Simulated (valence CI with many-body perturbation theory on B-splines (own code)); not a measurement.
**Mt¹⁰⁴⁺: magnetic and hyperfine properties of the levels**

Computed by relativistic CI+MBPT: three valence electrons over a frozen Dirac-Fock core [He], radial functions for each j: 11 s, 11 p, 10 d, 8 f, 5 g, 2 h, with the one-electron correlation potential Σ1, the two-electron term Σ2, the three-electron term Σ3, Breit, model QED; selected CI, second order for the rest, scaled by the run's own slope (own B-spline code, finite nucleus).

The last digits are not significant, and no measured levels were compared; by estimate large intervals hold to a few tenths of a per cent, small ones and those within an open d or f shell to about a per cent.

A/g_I is the dipole constant over the nuclear g factor μ/I (μ in nuclear magnetons, uniformly magnetised nucleus), B/Q the quadrupole constant per barn. Both hold the static response of the core; the bare values leave it out. Large factors of s and p1/2 electrons are usually good to 5 to 10 %; those of open d and f shells near neutrality can be off by tens of per cent, and small factors of p3/2, d and f electrons come from cancelling terms and can be off by a factor of two or in sign, in half-filled shells by more. B is blank for J = 1/2, where it vanishes, and for nearly pure S terms. Energies count from the lowest level.

Levels are named by their leading jj configuration (3d3/2^4 stands for four electrons in 3d with j = 3/2), which in mixed levels can hold well under half, so a name can repeat and another be missing. Letters in brackets count levels of one name in rising energy.

| Level | E (× 10³ cm⁻¹) | g | A/g_I (MHz) | A/g_I bare | B/Q (MHz/b) | B/Q bare |
| --- | --- | --- | --- | --- | --- | --- |
| (2s^2 2p1/2) J=1/2 | 0.00 | 0.534 | 8.55e+07 | 8.53e+07 |  |  |
| (2s 2p1/2^2) J=1/2 | 4145.5 | 1.892 | 2.13e+08 | 2.11e+08 |  |  |
| (2s^2 2p3/2) J=3/2 | 79282 | 1.251 | 3120000 | 3170000 | 6820000 | 6830000 |
| (2s 2p1/2 2p3/2) J=3/2 [a] | 82009 | 1.563 | 4.42e+07 | 4.38e+07 | 5270000 | 5280000 |
| (2s 2p1/2 2p3/2) J=5/2 | 82303 | 1.235 | 6.17e+07 | 6.13e+07 | 6460000 | 6460000 |
| (2s 2p1/2 2p3/2) J=3/2 [b] | 83471 | 0.926 | 1010000 | 1310000 | 3150000 | 3160000 |
| (2s 2p1/2 2p3/2) J=1/2 | 83516 | 1.274 | -9.47e+07 | -9.38e+07 |  |  |
| (2p1/2^2 2p3/2) J=3/2 | 87642 | 1.254 | 2940000 | 3080000 | 6700000 | 6710000 |
| (2s 2p3/2^2) J=5/2 | 161540 | 1.372 | 4.54e+07 | 4.51e+07 | 348000 | 348000 |
| (2s 2p3/2^2) J=1/2 | 163120 | 1.865 | 2.15e+08 | 2.13e+08 |  |  |
| (2s 2p3/2^2) J=3/2 | 163140 | 1.126 | -3.93e+07 | -3.88e+07 | -289000 | -289000 |
| (2p1/2 2p3/2^2) J=3/2 | 166130 | 1.394 | -1.37e+07 | -1.34e+07 | 143000 | 143000 |
| (2p1/2 2p3/2^2) J=5/2 | 166230 | 1.108 | 1.96e+07 | 1.97e+07 | -9940 | -9960 |
| (2p1/2 2p3/2^2) J=1/2 | 167140 | 0.534 | 8.61e+07 | 8.59e+07 |  |  |
| (2s^2 3s) J=1/2 | 230710 | 1.948 | 6.31e+07 | 6.27e+07 |  |  |
| (2s^2 3p1/2) J=1/2 | 231950 | 0.621 | 2.67e+07 | 2.67e+07 |  |  |
| (2s 2p1/2 3s) J=1/2 [a] | 233280 | 2.339 | 1.31e+08 | 1.30e+08 |  |  |
| (2s 2p1/2 3s) J=3/2 | 233530 | 1.455 | 1.21e+08 | 1.20e+08 | -231000 | -231000 |
| (2s 2p1/2 3s) J=1/2 [b] | 234130 | 0.560 | 1.11e+08 | 1.10e+08 |  |  |
| (2s 2p1/2 3p1/2) J=1/2 [a] | 234260 | 0.192 | -1590000 | -1110000 |  |  |
| (2s 2p1/2 3p1/2) J=3/2 | 234490 | 1.009 | 1.09e+08 | 1.08e+08 | -220000 | -220000 |
| (2s 2p1/2 3p1/2) J=1/2 [b] | 235430 | 1.828 | 2.19e+08 | 2.16e+08 |  |  |
| (2p1/2^2 3s) J=1/2 | 238080 | 1.951 | 6.23e+07 | 6.18e+07 |  |  |
| (2p1/2^2 3p1/2) J=1/2 | 238940 | 0.611 | 2.71e+07 | 2.71e+07 |  |  |
| (2p3/2^3) J=3/2 | 246290 | 1.248 | 2990000 | 3130000 | -6890000 | -6900000 |
| (2s^2 3p3/2) J=3/2 | 255390 | 1.297 | 995000 | 1020000 | 2300000 | 2300000 |
| (2s^2 3d3/2) J=3/2 | 256090 | 0.763 | 636000 | 637000 | 454000 | 456000 |
| (2s 2p1/2 3p3/2) J=3/2 [a] | 257940 | 1.382 | 9750000 | 9660000 | 2260000 | 2260000 |
| (2s 2p1/2 3p3/2) J=5/2 | 258210 | 1.261 | 6.07e+07 | 6.03e+07 | 2060000 | 2060000 |
| (2s 2p1/2 3p3/2) J=3/2 [b] | 258310 | 1.187 | 3.20e+07 | 3.19e+07 | 656000 | 656000 |
| (2s 2p1/2 3p3/2) J=1/2 | 258350 | 1.356 | -9.86e+07 | -9.78e+07 |  |  |
| (2s 2p1/2 3d3/2) J=3/2 [a] | 258530 | 0.587 | -1.39e+07 | -1.37e+07 | 432000 | 433000 |
| (2s 2p1/2 3d3/2) J=5/2 | 258800 | 0.943 | 6.05e+07 | 6.01e+07 | 233000 | 234000 |
| (2s 2p1/2 3d3/2) J=3/2 [b] | 258960 | 1.061 | 5.49e+07 | 5.44e+07 | 271000 | 271000 |
| (2s 2p1/2 3d3/2) J=1/2 | 259020 | 0.465 | -9.94e+07 | -9.86e+07 |  |  |
| (2s^2 3d5/2) J=5/2 | 261080 | 1.166 | 255000 | 255000 | 437000 | 439000 |
| (2p1/2^2 3p3/2) J=3/2 | 262550 | 1.294 | 314000 | 358000 | 2250000 | 2250000 |
| (2p1/2^2 3d3/2) J=3/2 | 263100 | 0.762 | 547000 | 546000 | 432000 | 433000 |
| (2s 2p1/2 3d5/2) J=5/2 [a] | 263540 | 1.280 | 1.21e+07 | 1.19e+07 | 427000 | 429000 |
| (2s 2p1/2 3d5/2) J=7/2 | 263810 | 1.178 | 4.32e+07 | 4.28e+07 | 196000 | 198000 |

Cost: the run behind this took 42 s (wall time) on one thread of AMD EPYC 9R45 (Zen 5). The host was shared with other jobs.
